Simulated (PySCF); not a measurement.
iridium atom (Ir), quartet (core potentials on Ir); B3LYP/def2-TZVP, IEF-PCM(water) (PySCF). From the default guess the SCF settles on a 5d⁸6s¹ quartet, not the 5d⁷6s² configuration of the free atom's measured ground state.

Input for PySCF:
```python
from pyscf import gto, scf, dft, solvent

mol = gto.M(
    atom='''
Ir    0.00000000    0.00000000    0.00000000
''',
    basis='def2-tzvp',
    ecp={'Ir': 'def2-tzvp'},
    spin=3,
    verbose=4,
)

mf = dft.UKS(mol)
mf.xc = 'b3lyp'
mf = mf.PCM()
mf.with_solvent.method = 'IEF-PCM'
mf.with_solvent.eps = 78.3553
mf.with_solvent.lebedev_order = 41
mf.kernel()
```

**Question.** What does PySCF print? Leave out banner, timings and long lists.

**Answer.** 
```
PySCF version 2.14.0

[INPUT] verbose = 4
[INPUT] num. atoms = 1
[INPUT] num. electrons = 17
[INPUT] charge = 0
[INPUT] spin (= nelec alpha-beta = 2S) = 3
[INPUT] symmetry False subgroup None
[INPUT] Mole.unit = angstrom
[INPUT] Symbol           X                Y                Z      unit          X                Y                Z       unit  Magmom
[INPUT]  1 Ir     0.000000000000   0.000000000000   0.000000000000 AA    0.000000000000   0.000000000000   0.000000000000 Bohr   0.0

nuclear repulsion = 0
number of shells = 14
number of NR pGTOs = 66
number of NR cGTOs = 40
basis = def2-tzvp
ecp = {'Ir': 'def2-tzvp'}

******** <class 'pyscf.solvent._attach_solvent.PCMUKS'> ********
method = PCMUKS
initial guess = minao
damping factor = 0
level_shift factor = 0
DIIS = <class 'pyscf.scf.diis.CDIIS'>
diis_start_cycle = 1
diis_space = 8
diis_damp = 0
SCF conv_tol = 1e-09
SCF conv_tol_grad = None
SCF max_cycles = 50
direct_scf = True
direct_scf_tol = 1e-13
number electrons alpha = 10  beta = 7
XC library pyscf.dft.libxc version 7.1.2
    S. Lehtola, C. Steigemann, M. J. T. Oliveira, and M. A. L. Marques,  SoftwareX 7, 1–5 (2018)
XC functionals = b3lyp
    P. J. Stephens, F. J. Devlin, C. F. Chabalowski, and M. J. Frisch,  J. Phys. Chem. 98, 11623 (1994)
radial grids:
    Treutler-Ahlrichs [JCP 102, 346 (1995); DOI:10.1063/1.469408] (M4) radial grids

becke partition: Becke, JCP 88, 2547 (1988); DOI:10.1063/1.454033
pruning grids: <function nwchem_prune>
grids dens level: 3
symmetrized grids: False
atomic radii adjust function: <function treutler_atomic_radii_adjust>
small_rho_cutoff = 0
******** <class 'pyscf.solvent.pcm.PCM'> (In testing) ********

WARN: PCM is an experimental feature. It is still in testing.
Features and APIs may be changed in the future.

lebedev_order = 41 (590 grids per sphere)
eps = 78.3553
frozen = False
Set gradient conv threshold to 3.16228e-05
tot grids = 24312
PCM E_diel = -0.114744999295972
Solvent Energy = -0.114744999295972
init E= -89.0492412419811

PCM E_diel = -5.27917518968585e-05
Solvent Energy = -5.27917518968585e-05
cycle= 1 E= -104.203849926007  delta_E= -15.2  |g|= 0.405  |ddm|= 4.86

PCM E_diel = -0.00108582412164454
Solvent Energy = -0.00108582412164454
cycle= 2 E= -103.992514684542  delta_E= 0.211  |g|= 0.789  |ddm|= 1.62
PCM E_diel = -0.000135889978373119
Solvent Energy = -0.000135889978373119
cycle= 3 E= -104.27500423948  delta_E= -0.282  |g|= 0.0772  |ddm|= 1.36
PCM E_diel = -0.000151745864357257
Solvent Energy = -0.000151745864357257
cycle= 4 E= -104.277981724549  delta_E= -0.00298  |g|= 0.0107  |ddm|= 0.116
PCM E_diel = -0.000151847323899667
Solvent Energy = -0.000151847323899667
cycle= 5 E= -104.278061105147  delta_E= -7.94e-05  |g|= 0.0023  |ddm|= 0.0188
PCM E_diel = -0.000150226472600766
Solvent Energy = -0.000150226472600766
cycle= 6 E= -104.278076333926  delta_E= -1.52e-05  |g|= 0.000919  |ddm|= 0.00818
PCM E_diel = -0.000149015551637182
Solvent Energy = -0.000149015551637182
cycle= 7 E= -104.278083030948  delta_E= -6.7e-06  |g|= 0.000523  |ddm|= 0.00639
PCM E_diel = -0.000147817139645965
Solvent Energy = -0.000147817139645965
cycle= 8 E= -104.278086248622  delta_E= -3.22e-06  |g|= 7.63e-05  |ddm|= 0.00785
PCM E_diel = -0.000147694130834122
Solvent Energy = -0.000147694130834122
cycle= 9 E= -104.278086284625  delta_E= -3.6e-08  |g|= 2.4e-05  |ddm|= 0.000853
PCM E_diel = -0.00014766373866681
Solvent Energy = -0.00014766373866681
cycle= 10 E= -104.2780862936  delta_E= -8.97e-09  |g|= 2.1e-05  |ddm|= 0.000316
PCM E_diel = -0.000147503548492144
Solvent Energy = -0.000147503548492144
cycle= 11 E= -104.278086337878  delta_E= -4.43e-08  |g|= 1.87e-05  |ddm|= 0.00167
PCM E_diel = -0.000146914477427437
Solvent Energy = -0.000146914477427437
cycle= 12 E= -104.278086490722  delta_E= -1.53e-07  |g|= 2.16e-05  |ddm|= 0.0102
PCM E_diel = -0.000146873205347024
Solvent Energy = -0.000146873205347024
cycle= 13 E= -104.278086498182  delta_E= -7.46e-09  |g|= 3.23e-06  |ddm|= 0.00176
PCM E_diel = -0.00014686058427439
Solvent Energy = -0.00014686058427439
cycle= 14 E= -104.278086499995  delta_E= -1.81e-09  |g|= 2.19e-06  |ddm|= 0.001
PCM E_diel = -0.000146853921304736
Solvent Energy = -0.000146853921304736
cycle= 15 E= -104.278086500447  delta_E= -4.52e-10  |g|= 3.61e-06  |ddm|= 0.000847
PCM E_diel = -0.000146855783253001
Solvent Energy = -0.000146855783253001
Extra cycle  E= -104.278086500447  delta_E= 4.26e-14  |g|= 4.48e-06  |ddm|= 8.97e-06
converged SCF energy = -104.278086500447  <S^2> = 3.7508361  2S+1 = 4.000418
```
